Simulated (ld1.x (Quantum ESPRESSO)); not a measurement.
# Logarithmic derivatives: Rb (Z = 37), TM

```
Element                 : rubidium
Generator               : ld1.x (Quantum ESPRESSO) 7.5
Type                    : norm-conserving Troullier–Martins (Kleinman–Bylander form)
Functional              : LDA (PZ)
Relativity              : fully relativistic
Frozen core             : [Kr]
Valence charge          : 1
Reference configuration : 4d0 5s0.75 5p0 (charge +0.25)
Partial waves           : 5s (bound): rc 3.45 bohr; 4d (bound, empty): rc 4.20 bohr; 5p (bound, empty): rc 4.00 bohr
Local potential         : the p channel
Core correction         : none
```

Open shells are filled in proportion to 2j + 1 (rel_dist='average').

The phase is arctan(r·u′/u) with u = r·R(r), unwrapped; energies in Ry, scanned from -2 to 5 Ry. A pole is an energy at which the radial function vanishes at the test radius. The pseudo phase is shifted by a multiple of π to meet the all-electron one at the reference energy, and phase errors are pseudo minus all-electron; the curves can meet again beyond the range given. Levels narrower than the energy grid can be missing from the lists of poles.

Q: For each channel, where are the poles, and over which energies does the pseudopotential scatter like the atom?

A:

| channel | radius (bohr) | reference energy (Ry) | poles, all-electron | poles, pseudo | unbroken range about the reference energy with phases within 0.05 rad | phase error 1 Ry above the reference energy (rad) |
| --- | --- | --- | --- | --- | --- | --- |
| s | 4.57 | -0.24 | 0.36, 3.10 | -0.74, 0.46, 3.54 | -0.5 to 0.6 | +0.060 |
| p1/2 | 4.57 | -0.12 | -1.30, 0.84, 3.70 | 0.62, 2.17 | -1.2 to -0.1 | -0.183 |
| p3/2 | 4.57 | -0.11 | -1.24, 0.88, 3.77 | 0.62, 2.17 | -1.2 to 0.0 | -0.196 |
| d3/2 | 4.57 | -0.06 | 0.23, 1.98, 4.97 | 0.26, 2.99 | below 0.4 | +1.174 |
| d5/2 | 4.57 | -0.06 | 0.23, 1.99, 4.99 | 0.27, 3.00 | below 0.4 | +1.128 |

Note: ghost state, extra bound levels that the all-electron valence spectrum of the same l lacks: s at -10.3 eV. A true bound ghost makes a file unfit for plane-wave use.

Phases in the d3/2 channel:

| E (Ry) | all-electron | pseudo |
| --- | --- | --- |
| -2.00 | 1.413 | 1.414 |
| -1.52 | 1.389 | 1.390 |
| -1.04 | 1.348 | 1.350 |
| -0.56 | 1.251 | 1.256 |
| -0.08 | 0.186 | 0.186 |
| 0.40 | -1.728 | -1.671 |
| 0.88 | -2.751 | -1.971 |
| 1.36 | -4.503 | -3.596 |
| 1.84 | -4.684 | -4.471 |
| 2.32 | -4.777 | -4.623 |
| 2.80 | -4.909 | -4.692 |
| 3.28 | -5.884 | -4.741 |
| 3.76 | -7.622 | -4.793 |
| 4.24 | -7.772 | -4.885 |
| 4.72 | -7.831 | -5.333 |

Cost: the calculation behind this took 1.1 s of wall time on one thread (processor not recorded).
